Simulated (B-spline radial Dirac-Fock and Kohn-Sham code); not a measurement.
## Binding energies of Bk⁴⁵⁺ at several levels of theory

System: Bk⁴⁵⁺, [Kr] 4d10 4f6.

The density-functional columns are spherical, spin-unpolarised Dirac-Kohn-Sham results without Breit or QED terms: −ε is minus the orbital energy of the initial state and ΔSCF the difference of two total energies. The reference in the last column comes from Dirac-Fock ΔSCF + Breit + QED. All numbers are from a radial atomic solver, in eV; a selection of levels is shown. The Kohn-Sham columns are given as differences from the reference. For the 1s level of heavy atoms much of the gap between ΔSCF and the reference is the Breit and QED part, -888.6 eV here; for other levels the error of the functional can be larger.

```
     level  LDA −ε − DF  LDA ΔSCF − DF  Dirac-Fock
    K (1s)        +21.6         +891.8    133526.3
   L1 (2s)       -210.2          -19.7     27229.7
L2 (2p1/2)       -126.0         +117.7     26336.1
L3 (2p3/2)       -181.3           +7.2     21397.7
   M1 (3s)       -140.1          -66.5      8477.9
M2 (3p1/2)       -112.5          -33.7      8075.7
M3 (3p3/2)       -114.1          -45.1      6899.2
M4 (3d3/2)        -88.7           -8.9      6281.9
M5 (3d5/2)        -92.3          -15.5      6053.0
   N1 (4s)        -76.4          -37.2      3518.0
N2 (4p1/2)        -63.1          -23.4      3332.8
N3 (4p3/2)        -63.3          -27.0      2981.3
N4 (4d3/2)        -43.2           -5.9      2690.8
N5 (4d5/2)        -43.9           -7.5      2624.3
 N6,7 (4f)        -37.1           +2.3      2267.0
```

Values without a named source are computed, but for edge energies of neutral atoms, which are taken from tables.
